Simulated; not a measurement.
All-electron atom: Po2+ in [Xe] 4f14 5d9.5 6s2 6p2.5 (fractional occupations, a model configuration). Method: scalar-relativistic Kohn-Sham, PBEsol, spin-polarised, spherical densities, finite nucleus; open shells are filled with parallel spins first (spin-orbit coupling, left out, can overturn this in heavy ions); Fermi nuclear charge, rms radius 5.5628 fm; computed with a radial shooting solver on a logarithmic mesh with Libxc functionals.

Local quantities along the radius. ELF = 1/(1 + alpha^2) is the electron localisation function; alpha = (tau - tau_W)/tau_unif compares the Pauli kinetic energy density with that of the uniform gas (summed over spins); r v_xc is r times the local exchange-correlation potential of spin up (hartree bohr). tau is taken from the large components.

r (bohr)	ELF	alpha	r v_xc
0.0005981	1.000	0.01976	-0.1043
0.0008236	1.000	0.02106	-0.1190
0.001134	0.999	0.02314	-0.1404
0.001562	0.999	0.02646	-0.1696
0.002134	0.999	0.03166	-0.2062
0.002939	0.998	0.04063	-0.2524
0.004047	0.997	0.05679	-0.3063
0.005573	0.992	0.08864	-0.3652
0.007675	0.975	0.1587	-0.4235
0.01057	0.902	0.3302	-0.4729
0.01456	0.642	0.7463	-0.5068
0.02004	0.357	1.343	-0.5369
0.02738	0.406	1.209	-0.6209
0.03771	0.672	0.6979	-0.7707
0.05193	0.723	0.6188	-0.8789
0.07152	0.444	1.119	-0.8994
0.09849	0.413	1.192	-0.9943
0.1356	0.700	0.6545	-1.199
0.1868	0.505	0.9898	-1.185
0.2572	0.348	1.370	-1.210
0.3514	0.705	0.6463	-1.462
0.4839	0.549	0.9067	-1.378
0.6665	0.338	1.400	-1.215
0.9178	0.651	0.7320	-1.295
1.264	0.507	0.9865	-1.173
1.741	0.399	1.227	-1.054
2.397	0.646	0.7395	-1.004
3.301	0.592	0.8310	-0.7141
4.51	0.143	2.448	-0.4482
6.21	0.003	18.06	-0.2395

On this mesh the ELF has minima near r = 0.024, 0.084, 0.22, 0.67, 1.5 bohr, which separate the shells, and maxima near 0.044 (0.74), 0.14 (0.70), 0.35 (0.71), 0.92 (0.65), 2.8 (0.68).

Timing: the run behind this needed 0.41 s on one thread (processor not recorded).
